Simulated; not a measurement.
Geometry optimisation, RKS B3LYP-D4/def2-SVP.

input.yaml

```yaml
crystal:
  periodic: [false, false, false]
  atoms:
    - { symbol: B, position_ang: [-0.1483, 1.2166, -0.9184] }
    - { symbol: B, position_ang: [0.3935, -0.2003, -0.413] }
    - { symbol: C, position_ang: [-0.1525, -0.8343, 0.9329] }
    - { symbol: F, position_ang: [1.4636, -0.8771, -1.2069] }
    - { symbol: H, position_ang: [0.1936, 1.7241, -1.9594] }
    - { symbol: H, position_ang: [-1.0084, 1.848, -0.2902] }
    - { symbol: H, position_ang: [-1.1879, -1.0033, 0.8904] }
    - { symbol: H, position_ang: [0.1401, -0.1317, 1.783] }
    - { symbol: H, position_ang: [0.3947, -1.7883, 1.1645] }
basis:
  gaussian: { orbitals: def2-SVP }
hamiltonian:
  xc: b3lyp
  dispersion: d4
relax:
  f_tol: 0.015
  max_steps: 40
```

Launched with:

```bash
$ dft run input.yaml --threads 1 --pin off --max-ram 2048MiB --backend cpu --events-out ev --progress --plain --runs-dir out
```

Problem. Where does it end, and by what steps?

Solution. It converged. The force dipped under the threshold on the way, but the program's further checks kept it going. After 22 steps the energy has fallen by 0.996 eV; H5 moved furthest, 1.16 Å.

| step | energy less start (eV) | largest force component (eV/Å) | accepted |
| --- | --- | --- | --- |
| 0 | 0.0000 | 3.918 | yes |
| 1 | -0.5958 | 2.466 | yes |
| 2 | -0.6863 | 0.856 | yes |
| 3 | -0.7738 | 0.339 | yes |
| 4 | -0.8189 | 0.373 | yes |
| 5 | -0.8673 | 0.592 | yes |
| 6 | -0.9342 | 0.306 | yes |
| 7 | -0.9790 | 0.152 | yes |
| 8 | -0.9889 | 0.325 | yes |
| 9 | -0.9952 | 0.081 | yes |
| 10 | -0.9955 | 0.056 | yes |
| 11 | -0.9954 | 0.092 | no |
| 12 | -0.9958 | 0.021 | yes |
| 13 | -0.9960 | 0.035 | yes |
| 14 | -0.9960 | 0.029 | yes |
| 15 | -0.9961 | 0.027 | yes |
| 16 | -0.9962 | 0.019 | yes |
| 17 | -0.9963 | 0.020 | yes |
| 18 | -0.9963 | 0.031 | yes |
| 19 | -0.9963 | 0.029 | yes |
| 20 | -0.9964 | 0.013 | yes |
| 21 | -0.9964 | 0.011 | yes |
| 22 | -0.9965 | 0.015 | yes |

```xyz
9
Properties=species:S:1:pos:R:3
B -0.197 1.242 -1.025
B 0.570 -0.021 -0.202
C -0.166 -0.929 0.852
F 1.871 -0.278 -0.414
H -0.752 1.070 -2.087
H -0.282 2.356 -0.560
H -1.257 -0.792 0.907
H 0.251 -0.699 1.851
H 0.051 -1.995 0.661
```

Whether the end is a true minimum wasn't checked by a vibrational analysis.

Run time: 59 s on 1 thread of Arm Neoverse V2, with other jobs on the host, peak memory 0.14 GiB.
